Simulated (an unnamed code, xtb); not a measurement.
## A geometry optimisation of CH6ClSi2 with r2SCAN-D4/def2-SVP

The starting geometry of this gas-phase doublet has its atoms placed at random.

```xyz
10

C     1.0084   -2.0482    0.5050
Cl    0.1339    0.1643    1.8871
Si   -0.6035   -0.4915   -1.3784
Si    2.0524    0.1580    0.4607
H     1.9465   -1.3991    0.5298
H    -1.9560    0.4425   -1.3693
H     0.1656   -1.1099    1.8769
H    -0.5011    1.0839   -0.2436
H     0.5549   -0.5356    0.2631
H     1.3970   -0.5609   -0.8886
```

Task: Guess where an optimisation with r2SCAN-D4/def2-SVP ends from this start.

Result: It ends as a structure given below by its coordinates. Distances that change by over a tenth: Cl2–Si4 (2.39 → 2.15 Å), Si4–H10 (1.66 → 1.87 Å). Contacts that open: Cl2–H7 (1.27 → 3.39 Å), Si4–H5 (1.56 → 2.53 Å), Si4–H9 (1.66 → 2.58 Å). Contacts that close: C1–Si4 (2.44 → 1.91 Å), C1–H7 (1.86 → 1.11 Å), C1–H9 (1.60 → 1.10 Å), Si3–H8 (1.94 → 1.49 Å), Si3–H10 (2.06 → 1.56 Å).

The energy falls by 13.08 eV over 44 steps:

```csv
step,E − E(last) (eV)
1,13.082
6,6.346
11,1.746
15,0.832
20,0.808
25,0.726
30,0.204
34,0.107
39,0.014
44,0.000
```

Final geometry (Å):

```tsv
atom	x (Å)	y (Å)	z (Å)
C	1.1746	-1.5846	1.0122
Cl	0.5373	1.4059	1.4214
Si	-0.7809	0.2296	-1.4752
Si	1.7920	0.0718	0.2988
H	1.4595	-2.4325	0.3660
H	-0.9718	1.7063	-1.5942
H	1.7057	-1.7230	1.9728
H	-1.5634	-0.3381	-0.3368
H	0.0959	-1.6325	1.2319
H	0.7491	0.0006	-1.2542
```

From the same start GFN2-xTB ends elsewhere, at `C[SiH][SiH2]Cl`.

From so rough a start the end depends on the optimiser's path, so another program may land elsewhere. The end wasn't checked by frequencies. Open shells are spin-unrestricted. Run with the unnamed code, 3.4 min on 2 threads of Intel(R) Xeon(R) 6975P-C (Granite Rapids), on a shared host.
